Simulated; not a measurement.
Trial structure: C2H8F2Si2 (intended: SMILES C[Si](C)(F)[SiH2]F), flat 2D drawing with 0.05 A of noise.

```xyz
14

C      1.7242     0.8294     0.0005
Si    -0.1093     0.5347     0.0500
C     -1.9806     0.2982     0.0090
F     -0.3895     2.4183     0.0342
Si     0.2105    -1.2154    -0.0679
F      0.5625    -3.0862    -0.0952
H      2.0810    -0.1884    -0.1072
H      1.5485     1.8923     0.0300
H      2.8260     1.0586    -0.0561
H     -1.8837    -0.9328     0.0735
H     -2.0730     1.2503     0.0455
H     -3.0018     0.0459     0.0202
H     -1.2057    -1.7145    -0.0010
H      1.6910    -1.1903     0.0643
```
Charge 0, spin multiplicity 1.

Task: Where does a relaxation with PBE0/def2-TZVP, restricted take it?

Result: After 34 energy evaluations the energy has fallen by 1606.1 kJ/mol and the intended bonds are there. The end point (Cs): minimum.

Final geometry:
```xyz
14

C      1.3107     1.1928    -0.5936
Si    -0.0303     0.3553     0.3892
C     -1.7152     0.6586    -0.3421
F     -0.0150     0.9711     1.8826
Si     0.3984    -1.9512     0.6500
F      0.3988    -2.6365    -0.8106
H      1.3701     0.7673    -1.5993
H      1.1079     2.2631    -0.6898
H      2.2865     1.0714    -0.1179
H     -2.5017     0.2270     0.2808
H     -1.9063     1.7308    -0.4403
H     -1.7870     0.2090    -1.3364
H     -0.6427    -2.6385     1.4614
H      1.7261    -2.2202     1.2659
```

Bonds are judged by distance (1.2 times the sum of covalent radii, 1.32 for bridging hydrogen, 1.5 where pieces are held stiffly; atoms across a flat four-ring of two O, N, S or halogen bridges, and doubly bridged s-block atoms, are not joined).
